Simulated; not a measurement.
Reactions of `C[SiH2][SiH2]C=N`.

Program: an electronic-structure code. Geometries: PBE0-D4/def2-TZVP. ΔE: electronic, gas phase. CBS: MP2 limit from def2 TZ/QZ plus the TZ coupled-cluster correction, frozen cores. This one scheme is used for every species. Functionals use def2-TZVPP. For As, Se outer-core shells are correlated without core-valence functions, which leaves a few kJ/mol of doubt a bond. Scalar relativity is left out up to krypton. One conformer a species, not always the lowest.

```csv
reaction,HF/CBS(def2) (kJ/mol),MP2/CBS(def2) (kJ/mol),PBE-D4 (kJ/mol),ωB97X-V (kJ/mol)
`C[SiH2][SiH2]C=N` + `N[SiH](F)[SiH2]F` → `C[SiH2][SiH2][SiH2]F` + `N=C[SiH](N)F`,-21,-23,-24,-22
`C[SiH2][SiH2]C=N` + `O=C[SeH]` → `N=C[SiH3]` + `C[SiH2][Se]C=O`,-65,-70,-47,-53
`C[SiH2][SiH2]C=N` + NH₃ → `N=C[SiH2]N` + `C[SiH3]`,-69,-49,-26,-43
`C[SiH2][SiH2]C=N` + `CC(O)O` → `C[SiH2]C=N` + `C[SiH2]C(O)O`,11,6,15,12
`C[SiH2][SiH2]C=N` + `F[SiH3]` → `C[SiH2][SiH2][SiH2]F` + `C=N`,-2,-4,-22,-11
`C[SiH2][SiH2]C=N` → `N=CC[SiH2][SiH3]`,11,13,11,12
`C[SiH2][SiH2]C=N` + `CO[AsH2]` → `C[SiH2][SiH2][AsH2]` + `COC=N`,-74,-83,-92,-80
`C[SiH2][SiH2]C=N` + `BS` → `BS[SiH2][SiH2]C` + `C=N`,-58,-66,-58,-57
`C[SiH2][SiH2]C=N` + `C[NH][AlH2]` → `C[SiH2][N](C)[AlH2]` + `N=C[SiH3]`,-58,-55,-27,-43
`C[SiH2][SiH2]C=N` + NH₃ → `N=C[SiH2][SiH2]N` + CH₄,-60,-53,-47,-52
```

Problem. Give the CCSD(T)/CBS values in the same order. (Estimate.)

Solution. The calculation gave: -24, -60, -43, 11, -9, 14, -79, -60, -48, -51 kJ/mol.

Largest T1 diagnostic: 0.015, for `BS`.

Wall times of runs on species here (4 to 15 atoms): PBE-D4/def2-TZVPP single point (25 runs), 0.3 to 3.5 s each on 2 to 4 threads, plus one NVIDIA H100 GPU for one of the runs; CCSD(T)/def2-TZVPP single point (25 runs), 0.55 s to 16 min each on 2 to 4 threads, plus one NVIDIA H100 GPU for one of the runs. They ran on various AMD EPYC, Arm Neoverse and Intel Xeon processors (where recorded). Some hosts and some GPUs were shared with other jobs. The program was a development build.
